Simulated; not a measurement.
Molecule: CH3AlF2O (charge 0, singlet). SMILES: C[O][Al]([F])[F]

Atoms: C1, O2, Al3, F4, F5, H6, H7, H8. Bonds: C1-O2, C1-H6, C1-H7, C1-H8, O2-Al3, Al3-F4, Al3-F5.

Optimised bond lengths (Å) and angles (degrees) at several levels: HF/def2-TZVP with the program; SVWN5/def2-TZVP with the program; PBE/def2-TZVP with the program; r2SCAN/def2-TZVP with the program; B3LYP-D3(BJ)/def2-TZVP with the program; PBE0/def2-TZVP with the program; wB97X-V/def2-TZVP with the program.

| coordinate | HF/def2-TZVP | SVWN5/def2-TZVP | PBE/def2-TZVP | r2SCAN/def2-TZVP | B3LYP-D3(BJ)/def2-TZVP | PBE0/def2-TZVP | wB97X-V/def2-TZVP |
|---|---|---|---|---|---|---|---|
| C1-O2 | 1.389 | 1.396 | 1.420 | 1.413 | 1.412 | 1.401 | 1.411 |
| C1-H6 | 1.084 | 1.104 | 1.101 | 1.094 | 1.092 | 1.094 | 1.094 |
| C1-H8 | 1.085 | 1.106 | 1.103 | 1.096 | 1.094 | 1.095 | 1.096 |
| O2-Al3 | 1.639 | 1.659 | 1.681 | 1.666 | 1.664 | 1.661 | 1.665 |
| Al3-F4 | 1.616 | 1.631 | 1.652 | 1.636 | 1.639 | 1.634 | 1.639 |
| Al3-F5 | 1.620 | 1.636 | 1.657 | 1.641 | 1.644 | 1.639 | 1.644 |
| O2-C1-H6 | 109.8 | 109.9 | 109.4 | 109.4 | 109.5 | 109.7 | 109.5 |
| O2-C1-H8 | 111.7 | 112.8 | 112.7 | 112.3 | 112.2 | 112.5 | 112.1 |
